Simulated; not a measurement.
The numbers below are computed, except where a source is named.
Species: Th2+. Configuration: [Rn] 7s2 (not the ground configuration). Level of theory: Dirac Kohn-Sham, PBE, spin-unpolarised, spherical densities, finite nucleus; Fermi nuclear charge, rms radius 5.7848 fm (a radial shooting solver on a logarithmic mesh with Libxc functionals).

Spin-orbit splittings of the eigenvalues, e(l+1/2) - e(l-1/2), with zeta = 2 splitting/(2l+1) and mean radii in bohr:

| shell | occ. | splitting (eV) | zeta (eV) | <r> j=l-1/2 | <r> j=l+1/2 |
|---|---|---|---|---|---|
| 2p | 6 | 3433 | 2288 | 0.04746 | 0.05741 |
| 3p | 6 | 786.1 | 524.1 | 0.1430 | 0.1610 |
| 3d | 10 | 161.4 | 64.54 | 0.1390 | 0.1443 |
| 4p | 6 | 202.6 | 135.1 | 0.3303 | 0.3663 |
| 4d | 10 | 37.48 | 14.99 | 0.3643 | 0.3752 |
| 4f | 14 | 9.556 | 2.730 | 0.3676 | 0.3731 |
| 5p | 6 | 46.41 | 30.94 | 0.7288 | 0.8076 |
| 5d | 10 | 6.838 | 2.735 | 0.9132 | 0.9414 |
| 6p | 6 | 8.145 | 5.430 | 1.697 | 1.901 |
| 6d | 0 | 0.7466 | 0.2987 | 2.610 | 2.699 |
| 7p | 0 | 1.416 | 0.9439 | 4.015 | 4.405 |

Time and hardware: the calculation behind this took 0.2 s (wall time) on one thread (processor not recorded).
